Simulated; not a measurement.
PBE-D3(BJ) against CCSD(T) for [ZnH3]−, multiplicity 1. Each level is taken at its own relaxed geometries (where no basis is named, def2-TZVPD; correlated levels with the program's default frozen cores; DFT functionals carry a dispersion term only where D3 is named; B3LYP without a tag has the VWN-RPA local term).

The structure compared is the lowest at CCSD(T) among those that both levels reach and that pass the checks made (modes over 15 cm⁻¹, clear bonding, no singlet with degenerate open orbitals and, where defined, T1 under 0.022 for singlets or 0.03 for open shells and <S²> within 0.1 of the pure value). Its geometry at CCSD(T):

```xyz
4

Zn     0.0000     0.0000     0.0000
H      1.6522     0.0000     0.0000
H     -0.8261     1.4309     0.0000
H     -0.8261    -1.4309     0.0000
```
Charge -1, spin multiplicity 1.

| quantity | B3LYP/6-31G* | PBE-D3(BJ) | MP2 | CCSD(T) | PBE-D3(BJ) − CCSD(T) |
|---|---|---|---|---|---|
| mean Zn–H bond (Å) | 1.633 | 1.648 | 1.625 | 1.652 | -0.004 |
| highest mode (cm⁻¹) | 1552 | 1534 | 1602 | 1535 | -1 |
| harmonic zero-point energy (kcal/mol) | 9.34 | 8.94 | 9.40 | 8.99 | -0.05 |

The ab initio and DFT runs are restricted. Only some starts were tried; other isomers or loose complexes may lie lower. Modes are matched by rank, not by symmetry. 

CCSD(T) is a level with limits of its own, so these are differences from it and not errors. Atoms up to krypton are treated without relativity. Differences are taken before rounding.
Like structures have the same bonds, angles within 12° and torsions within 30°; open shells and d-metal species must also agree within 0.045 Å and 12 % in the top mode, and such a diatomic may not be both longer by over 0.015 Å and stiffer by over 3 % at one level, to screen out the grossest mismatches of electronic state.
MP2, CCSD(T): Frozen core orbitals: 5, fewer than the noble-gas cores hold.
Bonds are judged by distance (1.2 times the sum of covalent radii, 1.32 for bridging hydrogen, 1.5 where pieces are held stiffly; atoms across a flat four-ring of two O, N, S or halogen bridges, and doubly bridged s-block atoms, are not joined).
